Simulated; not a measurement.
The numbers below are computed, except where a source is named.
Problem. Excited configurations of the einsteinium ion Es10+: one electron is placed in a higher orbital outside [Hg] 5f6 6p2. The ground configuration is [Hg] 5f7 6p2. Code: a radial shooting solver on a logarithmic mesh with Libxc functionals. Model: Dirac Kohn-Sham, BLYP, spin-unpolarised, spherical densities, finite nucleus; open shells fill j = l - 1/2 first; Fermi nuclear charge, rms radius 5.85 fm (estimated from 0.836 A^(1/3) + 0.57 fm). Excitation = E - E(ground); binding = E(ion) - E, where the ion is the core of charge +11; n* = 11/sqrt(2 binding) in atomic units. These energies are relativistic, and a one-electron ion of charge +11 with no core already has n* below n in this formula (Dirac formula, point nucleus: 6d3/2 5.999, 6f5/2 5.999, 7s1/2 6.997, 7p1/2 6.997, 7d3/2 6.999, 7f5/2 6.999). The quantum defect is therefore taken as that value minus n*, so that it holds no relativistic shift of the bare ion.

outer orbital  excitation (eV)  binding (eV)     n*  quantum defect  eigenvalue (eV)  <r> (bohr)
6d3/2                   35.864        127.21  3.597           2.401          -120.20       1.614
6f5/2                   76.716        86.363  4.366           1.633          -81.085       2.129
7p1/2                   63.832        99.247  4.073           2.924          -94.330       2.257
7d3/2                   87.502        75.577  4.667           2.332          -71.898       2.793
7f5/2                   106.38        56.700  5.388           1.611          -53.933       3.505

Estimate the row for 7s1/2.

Solution. excitation (eV) 53.223; binding (eV) 109.86; n* 3.871; quantum defect 3.126; eigenvalue (eV) -104.57; <r> (bohr) 2.115. The Delta-SCF ionisation energy is 163.08 eV (NIST Atomic Spectra Database: 180 eV, theoretical). Self-interaction in the functional shifts the binding energies and quantum defects, so they are the method's values and not measured ones. Spin polarisation and multiplet splitting are left out, so open shells lie too high by an amount that depends on their filling.

Beside tabulated values, note that spin-unpolarised runs miss the spin-polarisation part of the exchange energy of open shells.

Run times: 8 timed runs behind this needed 0.19 to 0.22 s of wall time each (median 0.2 s), on one thread (processor not recorded).
